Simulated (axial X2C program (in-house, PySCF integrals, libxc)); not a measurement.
Excited states of LiFr by EOM-EE-CCSD

Calculated with an axial X2C code built on PySCF integrals: two-component X2C with atomic mean-field Coulomb and Gaunt terms, Gaussian nuclei, basis Fr dyall-acv3z, Li dyall-acv3z with contracted cores.

R = 3.717 Å (near the PBE0 minimum at charge 0 of the determinant lowest at the starting distance; the state shown can have its own minimum elsewhere).

Hartree–Fock spinors of LiFr (one of each Kramers pair; a window near the gap, which can cut inner shells):

```tsv
ω	occupied	ε (eV)	character
1/2	yes	-20.65	99% Fr p
3/2	yes	-15.46	100% Fr p
1/2	yes	-15.44	98% Fr p
1/2	yes	-3.90	50% Li s, 34% Fr s, 8% Fr p
1/2	no	-0.10	51% Fr p, 32% Fr s, 13% Li p
1/2	no	0.09	95% Fr p, 4% Li p
3/2	no	0.10	96% Fr p, 3% Li p
1/2	no	0.13	69% Fr p, 17% Fr s, 12% Li p
1/2	no	0.19	64% Fr s, 27% Fr p, 9% Li p
1/2	no	0.36	59% Li p, 40% Fr p
```

Vertical excitation energies from the closed-shell determinant state of LiFr:

```tsv
Ω	excitation (eV)	cm⁻¹	hole of the leading pair	particle of the leading pair	weight of the pair (for Ω = 0 its time-reversed partner can hold as much again)	singles weight
0⁻	0.887	7156	50% Li sσ, 34% Fr sσ, 8% Fr pσ	31% Li pσ, 30% Fr sσ, 18% Fr pσ	0.48	0.97
1	0.888	7165	50% Li sσ, 34% Fr sσ, 8% Fr pσ	31% Li pσ, 30% Fr sσ, 18% Fr pσ	0.97	0.97
0⁺	1.260	10163	50% Li sσ, 34% Fr sσ, 8% Fr pσ	61% Li pπ, 22% Fr pπ, 13% Fr dπ	0.48	0.96
0⁻	1.263	10187	50% Li sσ, 34% Fr sσ, 8% Fr pσ	61% Li pπ, 22% Fr pπ, 13% Fr dπ	0.48	0.96
1	1.292	10420	50% Li sσ, 34% Fr sσ, 8% Fr pσ	61% Li pπ, 22% Fr pπ, 13% Fr dπ	0.52	0.96
2	1.322	10661	50% Li sσ, 34% Fr sσ, 8% Fr pσ	64% Li pπ, 17% Fr dπ, 17% Fr pπ	0.96	0.96
0⁺	1.594	12856	50% Li sσ, 34% Fr sσ, 8% Fr pσ	34% Fr pσ, 26% Fr sσ, 25% Li pσ	0.42	0.84
1	1.932	15585	50% Li sσ, 34% Fr sσ, 8% Fr pσ	42% Li pσ, 16% Fr sσ, 16% Li sσ	0.95	0.96
0⁻	1.939	15639	50% Li sσ, 34% Fr sσ, 8% Fr pσ	42% Li pσ, 17% Fr sσ, 16% Li sσ	0.48	0.97
```

This point took 22 s on 1 thread of Arm Neoverse V2 (shared host).

Reference electrons by ω block (each with its −ω partner): 1/2: 26, 3/2: 13, 5/2: 5, 7/2: 1. 10 electrons of LiFr correlated (inner shells frozen), 88 natural virtual spinors (a truncated set); levels can be off by some tenths of an eV. Roots sought by Ω: (0: 5, 1: 4, 2: 3, 3: 1); the list ends where they run out and leaves out roots under 60 % singles weight. The solver can skip a root, and states that need a further excitation, which the method places far too high, are missing though they may lie low or lowest. T1 of the reference 0.017 (Lee–Taylor). Number of frozen shells: Fr 5 s, 4 p, 3 d, 1 f; Li 1 s.
